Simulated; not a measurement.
Values are calculated unless marked as measured or tabulated.
Pu+, 93 electrons, occupied as [Rn] 5f6 6f1 (not the ground configuration).

Code: a radial shooting solver on a logarithmic mesh with Libxc functionals. Model: Dirac Kohn-Sham, LDA (Slater exchange, Perdew-Wang correlation), spin-unpolarised, spherical densities, finite nucleus; open shells fill j = l - 1/2 first; Fermi nuclear charge, rms radius 5.8948 fm.

Energy parts (hartree):
total: -29654.5560
kinetic: 36674.1457
electron-nucleus: -76855.4059
Hartree: 11009.8296
exchange-correlation: -483.1254

Orbitals (lengths in bohr, moments of r in powers of bohr; <r^-3> diverges for s and p1/2; r(90%) holds 90 % of the orbital's charge):
| orbital | occ. | eigenvalue (hartree) | <r^-3> | r(90%) | <r^2> | <r^4> | small-component weight |
|---|---|---|---|---|---|---|---|
| 1s1/2 | 2 | -4475.678 | - | 0.0246 | 0.0002469 | 1.754e-07 | 1.34e-01 |
| 2s1/2 | 2 | -843.1016 | - | 0.0867 | 0.003622 | 0.00002352 | 3.17e-02 |
| 2p1/2 | 2 | -814.8229 | - | 0.0749 | 0.002479 | 0.00001332 | 3.19e-02 |
| 2p3/2 | 4 | -658.4024 | 38200 | 0.0889 | 0.003641 | 0.00002607 | 2.67e-02 |
| 3s1/2 | 2 | -214.4903 | - | 0.211 | 0.02344 | 0.0008357 | 1.09e-02 |
| 3p1/2 | 2 | -201.3510 | - | 0.203 | 0.02098 | 0.0007038 | 1.09e-02 |
| 3p3/2 | 4 | -165.1130 | 9559 | 0.229 | 0.02707 | 0.001147 | 9.35e-03 |
| 3d3/2 | 4 | -143.9928 | 1706 | 0.204 | 0.02025 | 0.0007216 | 9.25e-03 |
| 3d5/2 | 6 | -136.7202 | 1296 | 0.211 | 0.02186 | 0.0008290 | 8.88e-03 |
| 4s1/2 | 2 | -55.49250 | - | 0.443 | 0.1082 | 0.01679 | 3.99e-03 |
| 4p1/2 | 2 | -49.48711 | - | 0.445 | 0.1075 | 0.01695 | 3.90e-03 |
| 4p3/2 | 4 | -39.92719 | 2552 | 0.497 | 0.1346 | 0.02640 | 3.31e-03 |
| 4d3/2 | 4 | -30.28278 | 429.6 | 0.504 | 0.1332 | 0.02732 | 3.10e-03 |
| 4d5/2 | 6 | -28.53543 | 317.2 | 0.519 | 0.1417 | 0.03083 | 2.96e-03 |
| 4f5/2 | 6 | -15.83284 | 79.40 | 0.523 | 0.1336 | 0.03162 | 2.62e-03 |
| 4f7/2 | 8 | -15.36891 | 74.09 | 0.530 | 0.1377 | 0.03352 | 2.56e-03 |
| 5s1/2 | 2 | -12.65012 | - | 0.904 | 0.4583 | 0.2945 | 1.32e-03 |
| 5p1/2 | 2 | -10.26642 | - | 0.945 | 0.4950 | 0.3497 | 1.22e-03 |
| 5p3/2 | 4 | -7.93147 | 620.0 | 1.06 | 0.6215 | 0.5525 | 1.01e-03 |
| 5d3/2 | 4 | -4.42311 | 86.81 | 1.21 | 0.7811 | 0.9235 | 8.10e-04 |
| 5d5/2 | 6 | -4.07676 | 63.03 | 1.25 | 0.8359 | 1.060 | 7.63e-04 |
| 5f5/2 | 6 | -0.44387 | 6.836 | 2.27 | 2.385 | 13.41 | 3.36e-04 |
| 5f7/2 | 0 | -0.40639 | 6.125 | 2.37 | 2.582 | 16.13 | 3.17e-04 |
| 6s1/2 | 2 | -2.15115 | - | 2.02 | 2.260 | 7.366 | 3.13e-04 |
| 6p1/2 | 2 | -1.46441 | - | 2.30 | 2.850 | 12.12 | 2.48e-04 |
| 6p3/2 | 4 | -1.09861 | 91.94 | 2.67 | 3.822 | 21.96 | 1.84e-04 |
| 6d3/2 | 0 | -0.37950 | 6.099 | 4.21 | 8.887 | 135.5 | 7.70e-05 |
| 6d5/2 | 0 | -0.35588 | 4.242 | 4.41 | 9.768 | 163.9 | 6.97e-05 |
| 6f5/2 | 1 | -0.09142 | 0.06840 | 12.6 | 84.98 | 10510 | 6.57e-06 |
| 6f7/2 | 0 | -0.09102 | 0.07243 | 12.6 | 85.89 | 10700 | 6.88e-06 |
| 7s1/2 | 0 | -0.42247 | - | 5.14 | 14.28 | 301.0 | 5.10e-05 |

The highest occupied level is 6f5/2 at -2.488 eV. The configuration is held as typed, so some empty levels lie below it. Summed over all electrons, <r^2> = 142.0 bohr^2, which gives a Langevin (diamagnetic) susceptibility term of -112 x 10^-6 cm^3/mol. The electron density at the nucleus is 7.213e+06 e/bohr^3.

The calculation behind this needed 0.34 s (wall time) on one thread (processor not recorded).
